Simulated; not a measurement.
Reactions of C$_{2}$H$_{9}$NOSi, SMILES `C[SiH2]NCO`.

Isolated molecules relaxed with PBE0-D4/def2-TZVP; ΔE leaves out vibrations. CCSD(T)/CBS is the MP2 limit (def2-TZVPP, def2-QZVPP) plus CCSD(T) − MP2 in def2-TZVPP, frozen cores. This one scheme is used for every species. Functionals use def2-TZVPP. Triplets are unrestricted, without spin–orbit coupling. For Br outer-core shells are correlated without core-valence functions, which leaves a few kJ/mol of doubt a bond. Scalar relativity is left out up to krypton. Each species was taken in one conformer, which may not be the lowest.

```json
{"reaction": "`C[SiH2]NCO` + BH₃ → `BCN[SiH2]C` + H₂O", "B2PLYP (kcal/mol)": "-14.1"}
{"reaction": "`C[SiH2]NCO` + `[SiH3][SiH3]` → `OC[SiH2][SiH3]` + `C[SiH2]N`", "B2PLYP (kcal/mol)": "-3.5"}
{"reaction": "`C[SiH2]NCO` + HBr → `OCN[SiH2]Br` + CH₄", "B2PLYP (kcal/mol)": "-25.8"}
{"reaction": "`C[SiH2]NCO` + NH₃ → `N[SiH2]NCO` + CH₄", "B2PLYP (kcal/mol)": "-16.5"}
{"reaction": "`C[SiH2]NCO` + H₂ → `OCN[SiH3]` + CH₄", "B2PLYP (kcal/mol)": "-6.7"}
{"reaction": "`C[SiH2]NCO` + H₂S → `OCN[SiH2]S` + CH₄", "B2PLYP (kcal/mol)": "-17.7"}
{"reaction": "`C[SiH2]NCO` → `[CH2]` (triplet) + `OCN[SiH3]`", "B2PLYP (kcal/mol)": "112.7"}
{"reaction": "`C[SiH2]NCO` + H₂O → `OCN[SiH2]O` + CH₄", "B2PLYP (kcal/mol)": "-28.3"}
{"reaction": "`C[SiH2]NCO` + H–F → `OCN[SiH2]F` + CH₄", "B2PLYP (kcal/mol)": "-40.4"}
{"reaction": "`C[SiH2]NCO` + `[SiH3]S` → `OCS[SiH3]` + `C[SiH2]N`", "B2PLYP (kcal/mol)": "1.0"}
```

Q: Give the CCSD(T)/CBS values in the same order. (Best estimate.)

A: The calculation gave: -15.9, -4.0, -25.8, -15.6, -5.0, -18.0, 115.3, -26.4, -37.9, 0.4 kcal/mol.

Largest T1 diagnostic: 0.013, for `[SiH3][SiH3]`.

Wall-clock times of runs on species here (2 to 15 atoms): PBE0-D4/def2-TZVPP single point (22 runs), 0.05 to 7 s each on 2 to 4 threads; MP2/def2-QZVPP single point (13 runs), 5.5 to 45 s each on 2 to 4 threads, plus one NVIDIA H100 GPU for one of the runs. They ran on various AMD EPYC, Arm Neoverse and Intel Xeon processors (where recorded). Some hosts and some GPUs were shared with other jobs. The program was a development build.
